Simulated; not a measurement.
**Cost against result**

The pair of CO (SMILES [C-]#[O+], atoms 1–2) and SiH3F (SMILES [SiH3]F, atoms 3–7), both closed shells, in one local arrangement (a lower one may exist), relaxed at PBE0-D4/def2-TZVP:

```xyz
7
angstrom
C -0.3858 -0.5373 -2.2820
O -0.1543 -0.1808 -3.3213
Si 0.0885 0.1146 1.1436
F 0.7664 1.1252 0.1013
H 0.4212 0.5878 2.5088
H 0.6411 -1.2403 0.9165
H -1.3771 0.1307 0.9331
```

Interaction energies are counterpoise-corrected; the time is that of the whole pair.

Computed with an electronic-structure code (basis: as named in each row); correlated methods freeze the cores. B3LYP uses VWN-RPA correlation. Extrapolation: Hartree–Fock as exp(−7.88 √X), correlation as X^−2.97.

Times are rough, for one single point on 4 threads of a shared host (Arm Neoverse V1).

The estimate by CCSD(T) at an estimated basis limit (MP2 extrapolated from triple and quadruple zeta, plus CCSD(T) − MP2 in triple zeta) is -0.048 eV.

| method | basis | time (s) | interaction energy (eV) | method less estimate |
| --- | --- | --- | --- | --- |
| HF | STO-3G | under 1 | -0.011 | 0.037 |
| PBE-D4 | STO-3G | under 1 | -0.052 | -0.003 |
| SPW92 | def2-SVP | under 1 | -0.092 | -0.043 |
| B3LYP-D4 | 6-31G | under 1 | -0.068 | -0.020 |
| PBE-D4 | def2-SVP | under 1 | -0.060 | -0.012 |
| PBE0-D4 | def2-SVP | under 1 | -0.057 | -0.009 |
| CCSD(T) | def2-SVP | 1 | -0.018 | 0.030 |
| PBE-D4 | def2-TZVPPD | 1 | -0.058 | -0.009 |
| revPBE-D4 | def2-TZVPPD | 1 | -0.039 | 0.009 |
| BLYP-D4 | def2-TZVPPD | 2 | -0.039 | 0.009 |
| PBE0-D4 | def2-TZVPPD | 2 | -0.053 | -0.005 |
| wB97M-V | def2-SVP | 2 | -0.051 | -0.003 |
| B3LYP-D4 | def2-TZVPPD | 2 | -0.046 | 0.002 |
| HSE06-D4 | def2-TZVPPD | 2 | -0.054 | -0.005 |
| r2SCAN-D4 | def2-TZVPPD | 3 | -0.047 | 0.002 |
| B2PLYP | def2-TZVPPD | 4 | -0.019 | 0.029 |
| wB97X-V | def2-TZVPPD | 5 | -0.052 | -0.004 |
| B97M-V | def2-TZVPPD | 6 | -0.055 | -0.007 |
| wB97M-V | def2-TZVPPD | 6 | -0.051 | -0.003 |
| MP2 | def2-QZVPPD | 9 | -0.045 | 0.003 |
| CCSD(T) | def2-TZVPPD | 54 | -0.041 | 0.007 |

The T1 diagnostic stays at or below 0.020.
